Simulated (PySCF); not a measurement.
Species: C4H2AlF.
Atom-mapped SMILES: `[CH:1]#[C:2][Al:3]([F:4])[C:5]#[CH:6]` (hydrogens: H7 on C1; H8 on C6)

Method used: PySCF 2.14.0, PBE0-D3(BJ)/def2-SVP geometry optimisation, gas phase.

Question: List the bond lengths and angles at this level.

Answer: 
```
          bond  length (Å)
  C1≡C2, C5≡C6       1.220
C2–Al3, Al3–C5       1.892
        Al3–F4       1.660
  C1–H7, C6–H8       1.077
```

Bonds in one row agree within 0.01 Å and their mean is given. A selection of angles:
```
    angle  degrees
 C2–C1–H7    179.8
C1–C2–Al3    179.6
C2–Al3–F4    118.2
C2–Al3–C5    123.1
F4–Al3–C5    118.7
```

The 6 heavy atoms lie in one plane (0.002 Å rms). Al3 (aluminium bonded to 2 C and F) is planar (angles 123.1°, 118.7° and 118.2°, sum 360.0°, 0.00 Å off the plane of its three neighbours).

Point group: C2v (tolerance 0.08 Å). Whether it is a minimum is left open (no frequencies).

The PBE0-D3(BJ)/def2-SVP geometry optimisation behind this (8 atoms in its input) needed 25 s (wall time) on one thread of Arm Neoverse V1, with a peak memory of 0.4 GiB. The host was shared with other jobs.
